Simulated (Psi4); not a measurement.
I3Sn (SMILES [I][Sn-]([I])[I]), charge -1, singlet, geometry from GFN2-xTB (such geometries of metal compounds can be far from the true shape) (core potentials on I, Sn) (a gas-phase anion, which may not be bound at this level). Base run: M06-2X/def2-TZVP (Psi4).

Geometry (Å):
```xyz
4

Sn    -0.0120    -0.0096     0.9401
I     -1.9936    -1.5863    -0.3373
I     -0.3741     2.5276    -0.2748
I      2.3790    -0.9323    -0.2748
```
Charge -1, spin multiplicity 1.
All else is at Psi4's defaults (density fitting).
Base energy -1107.41359 Eh.

Variants of this job, named by their change:

| change | ΔE vs base (kcal/mol) | <S^2> | SCF cycles |
|---|---|---|---|
| base | 0.000 | 0.000 | 9 |
| reference = unrestricted | 0.000 | 0.000 | 9 |
| charge = 0; multiplicity = 4 | 192.6 | 3.770 | 30 |
| charge = -1; multiplicity = 5 | 179.3 | 6.019 | 34 |
| charge = -1; multiplicity = 3 | 68.4 | 2.010 | 11 |
| charge = 0; multiplicity = 2 | 92.7 | 0.766 | 10 |
| charge = 1; multiplicity = 1 | 306.3 | 0.000 | 9 |
| charge = -2; multiplicity = 2 | 77.0 | 0.755 | 10 |

Open shells are given as the SCF converged; they aren't shown to be the lowest states, and a large step between rows can be another state.

All states are at the same geometry, so the differences are vertical. Another spin state of an ion may lie lower. Anions depend strongly on diffuse functions, and one that lies above the neutral species isn't bound at this level. A row whose <S^2> is well above S(S+1) is a mixture of spin states.
